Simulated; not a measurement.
Input:

Input:
```yaml
crystal:
  periodic: [false, false, false]
  atoms:
    - {symbol: Li, position_ang: [-0.00000000, -0.00000000, -1.71462722]}
    - {symbol: Cl, position_ang: [0.00000000, 0.00000000, 0.30258127]}
basis:
  gaussian:
    orbitals: def2-TZVPD
hamiltonian:
  xc: {name: B3LYP}
magnetization: {spin_polarized: true, initial_magnetization: 2}
```

Q: Which total energy does the run end on?

A: -467.64115 Eh (B3LYP/def2-TZVPD). The basis has 63 functions.

This state (charge 0, triplet) is run at the relaxed geometry of the species with charge 0 and multiplicity 1, and is a spin state other than that species' own.
